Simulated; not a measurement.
Compare A (`C=N[SiH2]F`) with its isomer B (`FC1N[SiH2]1`).

Isolated molecules relaxed with PBE0-D4/def2-TZVP; ΔE leaves out vibrations. CCSD(T)/CBS adds triple-zeta CCSD(T) − MP2 to the extrapolated MP2 energy (def2 sets, frozen cores). DFT in def2-TZVPP. B3LYP here is the variant with VWN-RPA as its local correlation; programs differ in this. Each species was taken in one conformer, which may not be the lowest.

Task: Which is lower in electronic energy at CCSD(T)/CBS, and by how much? (Estimate.)

Result: the program gave: A, by 64.9 kcal/mol.

Task: Give E(B) − E(A) in kcal/mol with B3LYP, HF/def2-TZVPP, CCSD(T)/def2-TZVPP, B3LYP-D4, PBE-D4, BLYP-D4, MP2/def2-TZVPP. (Best estimate.)

Result: Computed: B3LYP 64.2, HF/def2-TZVPP 73.9, CCSD(T)/def2-TZVPP 65.2, B3LYP-D4 64.1, PBE-D4 55.5, BLYP-D4 63.6, MP2/def2-TZVPP 65.2. None reverses the order clearly.

Task: Does the order hold for the free energy at 298.15 K (harmonic terms from PBE0-D4)? (Best estimate.)

Result: The calculation gave: Yes: G(B) − G(A) = +65.7 kcal/mol, for one conformer each.

Largest T1 diagnostic: 0.013.

From BLYP to BHLYP (50 % exact exchange), in def2-TZVPP and without D4, E(B) − E(A) moves by +3.0 kcal/mol. At CCSD(T), def2-SVP lies −2.5 kcal/mol from the extrapolated value and def2-TZVPP +0.3 kcal/mol.

Wall times of runs on species here (8 atoms): BLYP-D4/def2-TZVPP single point (2 runs), 1.6 to 2.2 s each; PBE-D4/def2-TZVPP single point (2 runs), 1.9 to 2.5 s each; PBE0-D4/def2-TZVP relaxation (2 runs), 21 to 71 s each; PBE0-D4/def2-TZVP vibrational analysis (2 runs), 81 to 98 s each. They ran on 2 threads of Arm Neoverse V1 or Arm Neoverse V2. The hosts were shared, and the program was a development build.
